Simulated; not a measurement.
Reactions of F$_{2}$Mg, SMILES `[F][Mg][F]`.

Program: an electronic-structure code. Geometries: PBE0-D4/def2-TZVP. ΔE: electronic, gas phase. CCSD(T)/CBS adds triple-zeta CCSD(T) − MP2 to the extrapolated MP2 energy (def2 sets, frozen cores). This one scheme is used for every species. For Br, Ga, Mg outer-core shells are correlated without core-valence functions, which leaves a few kJ/mol of doubt a bond. Scalar relativity is left out up to krypton. One conformer a species, not always the lowest.

(1) Order these by ΔE at CCSD(T)/CBS, lowest first. (Best estimate.)
A. `[F][Mg][F]` + `[CH3][Zn][NH2]` → `[NH2][Mg][F]` + `[CH3][Zn][F]`
B. `[F][Mg][F]` + H₂O → `[OH][Mg][F]` + H–F
C. `[F][Mg][F]` + `C[O][Ga]([SH])[O][SiH3]` → `[F][Mg][O][SiH3]` + `C[O][Ga]([F])[SH]`
D. `[F][Mg][F]` + `COB(F)S` → `[F][Mg][SH]` + `COB(F)F`
E. `[F][Mg][F]` + `[SiH3]O[SiH2]Br` → `[F][Mg][Br]` + `F[SiH2]O[SiH3]`
F. `[F][Mg][F]` + dimethylamine → `C[N](C)[Mg][F]` + H–F
G. `[F][Mg][F]` + `CO[SiH]([SiH3])S` → `C[O][Mg][F]` + `F[SiH]([SiH3])S`
H. `[F][Mg][F]` + `C[S][MgH]` → `C[S][Mg][F]` + `[F][MgH]`

Largest T1 diagnostic: 0.016, for `[CH3][Zn][F]`.

Answers

(1) E (-18.7 kcal/mol), D (-8.2 kcal/mol), H (-1.7 kcal/mol), C (+2.6 kcal/mol), G (+6.2 kcal/mol), A (+11.6 kcal/mol), B (+13.7 kcal/mol), F (+31.0 kcal/mol).

Wall-clock times of runs on species here: PBE0-D4/def2-TZVP vibrational analysis (22 runs), 0.8 s to 10 min each. They ran on 2 to 4 threads of various AMD EPYC, Arm Neoverse and Intel Xeon processors (where recorded), plus one NVIDIA H100 GPU for 2 of the runs. Some shared hosts and GPUs; development build.
